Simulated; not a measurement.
Reaction (ligand exchange at a B–C bond): `BC(C)[SeH]` + `C[NH][ZnH]` → `B[N](C)[ZnH]` + `CC[SeH]`

Program: an electronic-structure code. Geometries: PBE0-D4/def2-TZVP. ΔE: electronic, gas phase. CCSD(T)/CBS is the MP2 limit (def2-TZVPP, def2-QZVPP) plus CCSD(T) − MP2 in def2-TZVPP, frozen cores. Functionals use def2-TZVPP. B3LYP here is the variant with VWN-RPA as its local correlation; programs differ in this. For Se outer-core shells are correlated without core-valence functions, which leaves a few kJ/mol of doubt a bond. Scalar relativity is left out up to krypton. One conformer a species, not always the lowest.

**Question.** Is it downhill or uphill in electronic energy at CCSD(T)/CBS, and by how much? (Estimate.)

**Answer.** The calculation gave: Downhill: ΔE = -164.0 kJ/mol.

**Question.** What do these levels give: PBE-D4, r2SCAN-D4, ωB97X-V, ωB97M-V, r2SCAN, PBE0, B3LYP, MP2/def2-TZVPP, SCS-MP2/def2-TZVPP, CCSD(T)/def2-TZVPP, MP2/CBS(def2), CCSD/CBS(def2)? (An estimate is asked.)

**Answer.** The calculation gave: PBE-D4 -165.4, r2SCAN-D4 -167.1, ωB97X-V -161.3, ωB97M-V -164.1, r2SCAN -167.3, PBE0 -165.2, B3LYP -166.7, MP2/def2-TZVPP -168.2, SCS-MP2/def2-TZVPP -167.6, CCSD(T)/def2-TZVPP -169.2, MP2/CBS(def2) -163.0, CCSD/CBS(def2) -161.6 kJ/mol.

Largest T1 diagnostic among the species: 0.016.

In def2-TZVPP, CCSD(T) changes the Hartree–Fock value by −7.2 kJ/mol (the triples alone add −2.4 kJ/mol) and MP2 by −6.2 kJ/mol.

Wall-clock times of runs on species here (8 to 11 atoms): PBE-D4/def2-TZVPP single point (4 runs), 1.4 to 3.4 s each; wB97X-V/def2-TZVPP single point (4 runs), 3.9 to 11 s each; PBE0-D4/def2-TZVP relaxation (4 runs), 19 to 40 s each; CCSD(T)/def2-TZVPP single point (2 runs), 1.9 to 2.2 min each. They ran on 2 to 4 threads of various AMD EPYC, Arm Neoverse and Intel Xeon processors (where recorded). Some hosts were shared, and the program was a development build.
